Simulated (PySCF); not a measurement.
Positional isomers: butadiene amino+boryl. Gas-phase values, no solvent. One relaxed conformer stands for each flexible species; it need not be the lowest. Strings in code marks are SMILES.

The four lowest singlet excitations (Tamm–Dancoff). Computed with B3LYP-D3(BJ)/def2-TZVP // PBE0-D4/def2-TZVP run with PySCF. B3LYP has the VWN-RPA correlation part, as in Gaussian. Excitations are Tamm–Dancoff values on a coarser integration grid. The basis has no diffuse functions, so Rydberg states are missing or too high.

```tsv
state	energy (eV)	wavelength (nm)	oscillator strength
S1	3.82	325	0.228
S2	5.14	241	0.002
S3	5.38	230	0.003
S4	5.50	225	0.589
```

Task: Identify which member gives these states.
A. `B/C=C\C=C/N`
B. `B/C=C/C(=C)N`
C. `BC(=C)C(=C)N`
D. `B/C=C/C=C\N`

Result: B, `B/C=C/C(=C)N`
